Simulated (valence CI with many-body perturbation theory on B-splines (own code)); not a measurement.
## Bk⁷³⁺: E2, M1 decay

Computed by valence CI with perturbative core correlation (CI+MBPT): six valence electrons over a frozen Dirac-Fock core [Ar], radial functions for each j: 7 s, 7 p, 8 d, 6 f, 4 g, 1 h, with the one-electron correlation potential Σ1 (screened to all orders), the two-electron term Σ2, the three-electron term Σ3, Breit, model QED; selected single and double excitations, second order for the rest (own B-spline code, finite nucleus).

The last digits are not significant, and no measured levels were compared; by estimate large intervals hold to a few tenths of a per cent, small ones and those within an open d or f shell to about a per cent. Among the levels kept, up to 1200 cm⁻¹ of a level comes from second order outside the variational space, and about a tenth of that is noise between levels of different J, which matters for small intervals. The list stops below the first excitations out of the core. Only levels of the ground parity were solved; by the run's estimate the other parity begins above the list, which can be wrong where configurations are misplaced.

Lines 1 to 24 of 24 in falling wavelength, among levels below 3019600 cm⁻¹, chosen from the decays that carry over 1 % of a level's rate. Wavelengths and rates use the calculated energies. Electric multipoles are in the length gauge, E1 and E2 with the static RPA response of the core. S is in atomic units (e²a₀⁴ for E2 and M2, e²a₀⁶ for E3), for M1 in squared Bohr magnetons. Weak lines are less certain than strong ones. Lines between different terms over intervals too small for the method are left out, as are lines whose strength nearly cancels. The highest levels of a list are the least certain.

Levels are named by their leading jj configuration (3d3/2^4 stands for four electrons in 3d with j = 3/2), which in mixed levels can hold well under half, so a name can repeat and another be missing. Letters in brackets count levels of one name in rising energy.

```csv
λ vac (nm),Upper,Lower,Type,A (s⁻¹),S (a.u.)
99.38,(3d3/2^4 3d5/2^2) J=2,(3d3/2^4 3d5/2^2) J=4,E2,7.14e-02,3.09e-04
45.02,(3d3/2^3 3d5/2^3) J=0,(3d3/2^3 3d5/2^3) J=1 [a],M1,1.28e+05,4.31e-01
41.74,(3d3/2^4 3d5/2^2) J=0,(3d3/2^4 3d5/2^2) J=2,E2,2.13e+01,2.40e-04
36.21,(3d3/2^3 3d5/2^3) J=4 [b],(3d3/2^3 3d5/2^3) J=5,M1,2.21e+04,3.51e-01
28.07,(3d3/2^3 3d5/2^3) J=4 [b],(3d3/2^3 3d5/2^3) J=4 [a],M1,5.48e+04,4.04e-01
5.927,(3d3/2^3 3d5/2^3) J=1 [a],(3d3/2^4 3d5/2^2) J=0,M1,2.96e+07,6.86e-01
5.362,(3d3/2^3 3d5/2^3) J=3 [a],(3d3/2^4 3d5/2^2) J=2,M1,4.86e+07,1.95e+00
5.190,(3d3/2^3 3d5/2^3) J=1 [a],(3d3/2^4 3d5/2^2) J=2,M1,1.84e+08,2.87e+00
5.097,(3d3/2^3 3d5/2^3) J=4 [a],(3d3/2^4 3d5/2^2) J=4,M1,1.58e+08,6.96e+00
5.087,(3d3/2^3 3d5/2^3) J=3 [a],(3d3/2^4 3d5/2^2) J=4,M1,1.36e+08,4.65e+00
4.996,(3d3/2^3 3d5/2^3) J=1 [b],(3d3/2^4 3d5/2^2) J=0,M1,7.30e+07,1.01e+00
4.917,(3d3/2^3 3d5/2^3) J=6,(3d3/2^4 3d5/2^2) J=4,E2,7.82e+03,2.61e-05
4.905,(3d3/2^3 3d5/2^3) J=2 [a],(3d3/2^4 3d5/2^2) J=2,M1,9.67e+07,2.11e+00
4.897,(3d3/2^3 3d5/2^3) J=5,(3d3/2^4 3d5/2^2) J=4,M1,3.33e+07,1.59e+00
4.869,(3d3/2^3 3d5/2^3) J=3 [b],(3d3/2^4 3d5/2^2) J=2,M1,1.56e+07,4.68e-01
4.654,(3d3/2^3 3d5/2^3) J=0,(3d3/2^4 3d5/2^2) J=2,E2,2.56e+05,4.98e-05
4.642,(3d3/2^3 3d5/2^3) J=3 [b],(3d3/2^4 3d5/2^2) J=4,M1,3.62e+07,9.40e-01
4.462,(3d3/2^3 3d5/2^3) J=1 [b],(3d3/2^4 3d5/2^2) J=2,M1,4.39e+06,4.33e-02
4.461,(3d3/2^3 3d5/2^3) J=3 [c],(3d3/2^4 3d5/2^2) J=2,M1,2.10e+07,4.85e-01
4.450,(3d3/2^3 3d5/2^3) J=2 [b],(3d3/2^4 3d5/2^2) J=2,M1,1.09e+07,1.78e-01
4.313,(3d3/2^3 3d5/2^3) J=4 [b],(3d3/2^4 3d5/2^2) J=4,M1,1.25e+06,3.34e-02
4.313,(3d3/2^3 3d5/2^3) J=4 [b],(3d3/2^4 3d5/2^2) J=4,E2,5.57e+04,6.68e-05
4.270,(3d3/2^3 3d5/2^3) J=3 [c],(3d3/2^4 3d5/2^2) J=4,M1,1.52e+07,3.06e-01
4.259,(3d3/2^3 3d5/2^3) J=2 [b],(3d3/2^4 3d5/2^2) J=4,E2,1.22e+05,7.61e-05
```

Timing: the run behind this took 4.4 min on one thread of Arm Neoverse N1. The host was shared with other jobs, which can slow a run.
